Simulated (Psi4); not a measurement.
The Psi4 input:
```
memory 2 GB

molecule mol {
-1 3
As    0.000000    0.000000    0.000000
}

set {
  basis cc-pvqz
  reference uks
}

energy('pbe0')
print_variables()
```

### Question
What does this run give for the <S^2>, number of basis functions?

### Answer

<S^2>: 2.005
number of basis functions: 68

A gas-phase anion may not be bound at this level; its values then depend on the basis.

These values belong to the state on which the SCF converged, which isn't shown to be the lowest.
